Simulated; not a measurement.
Reaction (ligand exchange at a Zn–N bond): `[NH2][Zn][N]([SiH3])[SiH3]` + `CNC` → `C[N](C)[Zn][NH2]` + `[SiH3]N[SiH3]`

Computed with an electronic-structure code on PBE0-D4/def2-TZVP structures; ΔE is electronic, products minus reactants. CBS: MP2 limit from def2 TZ/QZ plus the TZ coupled-cluster correction, frozen cores. This one scheme is used for every species. DFT in def2-TZVPP. B3LYP here is the variant with VWN-RPA as its local correlation; programs differ in this. Scalar relativity is left out up to krypton. One conformer a species, not always the lowest.

```csv
level,ΔE (kJ/mol)
B3LYP-D4,34.2
BHLYP-D4,40.3
PBE,30.7
B3LYP,30.9
r2SCAN0,38.7
RPA@PBE/def2-TZVPP,39.6
CCSD(T)/def2-SVP,48.4
MP2/def2-QZVPP,38.3
```

Question: What does CCSD(T)/CBS give? (Best estimate.)

Answer: Computed: +39.4 kJ/mol. The listed levels differ from it by -5.2, 0.9, -8.7, -8.5, -0.7, 0.2, 9.0, -1.1 kJ/mol.

Question: What do rigid-rotor, harmonic-oscillator terms from PBE0-D4/def2-TZVP frequencies (298.15 K, 1 bar) make of the CCSD(T)/CBS value? (Estimate.)

Answer: Computed: ΔZPE = -3.8 kJ/mol, ΔH = +35.9 kJ/mol, ΔS = 11 J/(mol·K), ΔG = +32.7 kJ/mol. Modes under 50 cm⁻¹ make the entropy rough.

Largest T1 diagnostic among the species: 0.015.

From PBE to PBE0 (25 % exact exchange), in def2-TZVPP and without D4, ΔE moves by +4.8 kJ/mol. At CCSD(T), def2-SVP lies +9.1 kJ/mol from the extrapolated value and def2-TZVPP +0.4 kJ/mol.

CCSD(T)/CBS has its own doubt, a few kJ/mol, so smaller differences from it don't rank the levels.

Wall times of runs on species here (10 to 13 atoms): CCSD(T)/def2-SVP single point (2 runs), 1.4 to 3.7 s each on 2 threads; PBE0-D4/def2-TZVP vibrational analysis (4 runs), 67 s to 5.4 min each on 2 to 4 threads. The processor was Arm Neoverse V1 (where recorded). Some hosts were shared, so the times are rough. The program was a development build.
